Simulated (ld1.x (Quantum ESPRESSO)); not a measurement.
## PBEsol RRKJ dataset for potassium (K), scalar-relativistic all-electron reference.

The input file (ld1.x (Quantum ESPRESSO) 7.5):

```
&input
   title='K', zed=19., rel=1, dft='PBESOL', iswitch=3,
   config='[Ar] 3d-2 4s1 4p0',
   nld=3, rlderiv=1.75, eminld=-5.0, emaxld=5.0, deld=0.02
 /
 &inputp
   pseudotype=2, tm=.false., lloc=-2, rcloc=1.45,
   nlcc=.true., rcore=1.25,
   file_pseudopw='K.UPF', file_wfcaegen='ae.wfc', file_wfcncgen='nc.wfc', file_beta='beta', file_chi='chi'
 /
3
3S  1  0   2.00   0.00  1.60  1.60  0.0
3P  2  1   6.00   0.00  1.25  1.25  0.0
3D  3  2  -2.00   0.35  1.60  1.60  0.0
 &test
   configts(1)='3s2 3p6 4s1 4p0'
 /
```

Command:

```bash
ld1.x < K.in > K.out
```

Output (shortened: banner, matrices, multipoles, cross overlaps and the repeated all-electron block are left out):

```
Program LD1 v.7.5
     --------------------------- All-electron run ----------------------------

     K
     scalar relativistic calculation

     atomic number is 19.00
     dft =PBESOL   lsd =0 sic =0 latt =0  beta=0.20 tr2=1.0E-14
     Exchange-correlation= PBESOL
                           (   1   4  10   8   0   0   0)
     mesh =1165 r(mesh) = 100.03909 a.u. xmin = -7.00 dx = 0.01250
     1 Ry =  13.60569312 eV, c = 137.03599908

     n l     nl                  e(Ry)          e(Ha)          e(eV)
     1 0     1S 1( 2.00)      -258.5105      -129.2553     -3517.2149
     2 0     2S 1( 2.00)       -25.9349       -12.9675      -352.8625
     2 1     2P 1( 6.00)       -20.5724       -10.2862      -279.9020
     3 0     3S 1( 2.00)        -2.5921        -1.2960       -35.2669
     3 1     3P 1( 6.00)        -1.3816        -0.6908       -18.7971
     4 0     4S 1( 1.00)        -0.1691        -0.0846        -2.3011
     4 1     4P 1( 0.00)        -0.0584        -0.0292        -0.7947

     final scf error:  5.7E-15 reached in  26 iterations

     Etot =   -1202.570258 Ry,    -601.285129 Ha,  -16361.801890 eV

     Ekin =    1209.590518 Ry,     604.795259 Ha,   16457.317391 eV
     Encl =   -2863.646898 Ry,   -1431.823449 Ha,  -38961.900909 eV
     Eh   =     516.546269 Ry,     258.273135 Ha,    7027.970025 eV
     Exc  =     -65.060147 Ry,     -32.530074 Ha,    -885.188397 eV

     normalization and overlap integrals

     s(1S/1S) =  1.000000  <r> =   0.0811  <r2> =    0.0089  r(max) =   0.0533
     s(2S/2S) =  1.000000  <r> =   0.3881  <r2> =    0.1786  r(max) =   0.3184
     s(2P/2P) =  1.000000  <r> =   0.3508  <r2> =    0.1527  r(max) =   0.2640
     s(3S/3S) =  1.000000  <r> =   1.2696  <r2> =    1.8680  r(max) =   1.0839
     s(3P/3P) =  1.000000  <r> =   1.4351  <r2> =    2.4512  r(max) =   1.1538
     s(4S/4S) =  1.000000  <r> =   5.0250  <r2> =   29.1577  r(max) =   4.2336
     s(4P/4P) =  1.000000  <r> =   7.0721  <r2> =   58.2879  r(max) =   5.7148

     ------------------------ End of All-electron run ------------------------

     --------------------- Generating NC pseudopotential ---------------------

      Generating local potential from pseudized AE potential:
      Matching radius rcloc =   1.4500
      Enforcing V''(0)=0 (lloc=-2)

      Local pseudo, rcloc= 1.463 Estimated cut-off energy=    14.60 Ry

      Computing core charge for nlcc:

       r > 1.26 : true rho core
       r < 1.26 : rho core = a sin(br)/r    a=   0.12  b=   2.27

      Integrated core pseudo-charge :   1.05

      Wfc   3S  rcut= 1.617  Estimated cut-off energy=       49.56 Ry
      This function has    0 nodes for 0 < r <    1.617

      Wfc   3P  rcut= 1.259  Estimated cut-off energy=      110.17 Ry
      This function has    0 nodes for 0 < r <    1.259

      Wfc   3D  rcut= 1.617  Estimated cut-off energy=       88.05 Ry
      This function has    0 nodes for 0 < r <    1.617

     ------------------- End of pseudopotential generation -------------------

     Computing logarithmic derivative in   1.75388
     Message from routine compute phi:
     negative determinant

      ld=  -0.063663 f2ae  0.063720 faenor  0.468664
     Computing logarithmic derivative in   1.75388
     Computing the partial wave expansion
     R is outside the sphere for l=    0 j= 0.00
     R is outside the sphere for l=    1 j= 0.00
     R is outside the sphere for l=    2 j= 0.00

     ---------------------- Testing the pseudopotential ----------------------

     K
     scalar relativistic calculation

     atomic number is 19.00   valence charge is  9.00
     dft =PBESOL   lsd =0 sic =0 latt =0  beta=0.20 tr2=1.0E-14
     mesh =1165 r(mesh) = 100.03909 xmin = -7.00 dx = 0.01250

     n l     nl             e AE (Ry)        e PS (Ry)    De AE-PS (Ry)
     1 0     3S   1( 2.00)       -2.59207       -2.59207        0.00000
     2 1     3P   1( 6.00)       -1.38156       -1.38157        0.00001
     2 0     4S   1( 1.00)       -0.16913       -0.16874       -0.00039
     3 1     4P   1( 0.00)       -0.05841       -0.05844        0.00003

     eps = 9.4E-15  iter = 46

     Etot =   -1202.570258 Ry,    -601.285129 Ha,  -16361.801890 eV
     Etotps =   -56.658143 Ry,     -28.329072 Ha,    -770.873308 eV

     Ekin =      20.078906 Ry,      10.039453 Ha,     273.187431 eV
     Encl =    -112.548607 Ry,     -56.274304 Ha,   -1531.301811 eV
     Ehrt =      45.270348 Ry,      22.635174 Ha,     615.934467 eV
     Ecxc =      -8.746067 Ry,      -4.373033 Ha,    -118.996297 eV
     (Ecc =      -0.195741 Ry,      -0.097871 Ha,      -2.663196 eV)
     Epseu=      -0.712724 Ry,      -0.356362 Ha,      -9.697098 eV

     ---------------------- End of pseudopotential test ----------------------
```

ld1.x takes every shell without a wave as core, so the model core holds the 4s electrons as well and exchange and correlation see them twice. This cancels in the reference configuration, but the file is broken for other ones, and its errors say nothing about a proper core correction.

Generation and configuration tests took about 1.2 s on one core of a shared server CPU.

Transferability test of the new file with ld1.x, input:

```
&input
   title='K', zed=19., rel=1, dft='PBESOL', iswitch=2,
   config='[Ar] 3d-2 4s1 4p0'
 /
 &test
   file_pseudo='K.UPF', nconf=6,
   configts(1)='3s2 3p6 4s1 4p0',
   configts(2)='3s2 3p6 4s0 4p0',
   configts(3)='3s2 3p6 4s0.5 4p0',
   configts(4)='3s2 3p6 4s0 4p1',
   configts(5)='3s1 3p6 4s1 4p0',
   configts(6)='3s2 3p5 4s1 4p0'
 /
```

```bash
ld1.x < K.test.in > K.test.out
```

Pseudopotential blocks of its output, shortened (energy terms left out):

```
     ---------------------- Testing the pseudopotential ----------------------

     n l     nl             e AE (Ry)        e PS (Ry)    De AE-PS (Ry)
     1 0     3S   1( 2.00)       -2.59207       -2.59207        0.00000
     2 1     3P   1( 6.00)       -1.38156       -1.38157        0.00001
     2 0     4S   1( 1.00)       -0.16913       -0.16874       -0.00039
     3 1     4P   1( 0.00)       -0.05841       -0.05844        0.00003

     eps = 7.2E-15  iter = 17

     Etot =   -1202.570258 Ry,    -601.285129 Ha,  -16361.801890 eV
     Etotps =   -56.658144 Ry,     -28.329072 Ha,    -770.873320 eV

     ---------------------- End of pseudopotential test ----------------------

          ---------------------- Testing the pseudopotential ----------------------

     n l     nl             e AE (Ry)        e PS (Ry)    De AE-PS (Ry)
     1 0     3S   1( 2.00)       -3.03828       -3.04029        0.00201
     2 1     3P   1( 6.00)       -1.82492       -1.82725        0.00233
     2 0     4S   1( 0.00)       -0.44603       -0.49188        0.04585  !
     3 1     4P   1( 0.00)       -0.26939       -0.13683       -0.13256  !

     eps = 9.9E-15  iter = 45

     Etot =   -1202.260299 Ry,    -601.130150 Ha,  -16357.584684 eV
     Etotps =   -56.332045 Ry,     -28.166023 Ha,    -766.436521 eV
     dEtot_ae =       0.309959 Ry
     dEtot_ps =       0.326099 Ry,   Delta E=      -0.016140 Ry

     ---------------------- End of pseudopotential test ----------------------

          ---------------------- Testing the pseudopotential ----------------------

     n l     nl             e AE (Ry)        e PS (Ry)    De AE-PS (Ry)
     1 0     3S   1( 2.00)       -2.79864       -2.80163        0.00299
     2 1     3P   1( 6.00)       -1.58723       -1.59018        0.00295
     2 0     4S   1( 0.50)       -0.30858       -0.32400        0.01543  !
     3 1     4P   1( 0.00)       -0.17176       -0.19041        0.01866  !

     eps = 6.0E-15  iter = 56

     Etot =   -1202.451145 Ry,    -601.225572 Ha,  -16360.181272 eV
     Etotps =   -56.535657 Ry,     -28.267829 Ha,    -769.206803 eV
     dEtot_ae =       0.119113 Ry
     dEtot_ps =       0.122487 Ry,   Delta E=      -0.003374 Ry

     ---------------------- End of pseudopotential test ----------------------

          ---------------------- Testing the pseudopotential ----------------------

     n l     nl             e AE (Ry)        e PS (Ry)    De AE-PS (Ry)
     1 0     3S   1( 2.00)       -2.70245       -2.69206       -0.01039  !
     2 1     3P   1( 6.00)       -1.49023       -1.48014       -0.01008  !
     2 0     4S   1( 0.00)       -0.21396       -0.21376       -0.00020
     3 1     4P   1( 1.00)       -0.10042       -0.09513       -0.00529  !

     eps = 9.2E-15  iter = 90

     Etot =   -1202.458727 Ry,    -601.229363 Ha,  -16360.284430 eV
     Etotps =   -56.543680 Ry,     -28.271840 Ha,    -769.315952 eV
     dEtot_ae =       0.111531 Ry
     dEtot_ps =       0.114464 Ry,   Delta E=      -0.002933 Ry

     ---------------------- End of pseudopotential test ----------------------

          ---------------------- Testing the pseudopotential ----------------------

     n l     nl             e AE (Ry)        e PS (Ry)    De AE-PS (Ry)
     1 0     3S   1( 1.00)       -3.59287       -3.59840        0.00554  !
     2 1     3P   1( 6.00)       -2.34127       -2.34574        0.00447
     2 0     4S   1( 1.00)       -0.63462       -0.63663        0.00201
     3 1     4P   1( 0.00)       -0.42465       -0.43351        0.00886  !

     eps = 6.0E-15  iter = 97

     Etot =   -1199.490782 Ry,    -599.745391 Ha,  -16319.903484 eV
     Etotps =   -53.574626 Ry,     -26.787313 Ha,    -728.919925 eV
     dEtot_ae =       3.079476 Ry
     dEtot_ps =       3.083518 Ry,   Delta E=      -0.004042 Ry

     ---------------------- End of pseudopotential test ----------------------

          ---------------------- Testing the pseudopotential ----------------------

     n l     nl             e AE (Ry)        e PS (Ry)    De AE-PS (Ry)
     1 0     3S   1( 2.00)       -3.55298       -3.55727        0.00430
     2 1     3P   1( 5.00)       -2.30532       -2.30860        0.00327
     2 0     4S   1( 1.00)       -0.63110       -0.63302        0.00192
     3 1     4P   1( 0.00)       -0.42319       -0.43164        0.00845  !

     eps = 4.3E-15  iter = 34

     Etot =   -1200.740419 Ry,    -600.370209 Ha,  -16336.905655 eV
     Etotps =   -54.825320 Ry,     -27.412660 Ha,    -745.936482 eV
     dEtot_ae =       1.829840 Ry
     dEtot_ps =       1.832824 Ry,   Delta E=      -0.002984 Ry

     ---------------------- End of pseudopotential test ----------------------
```
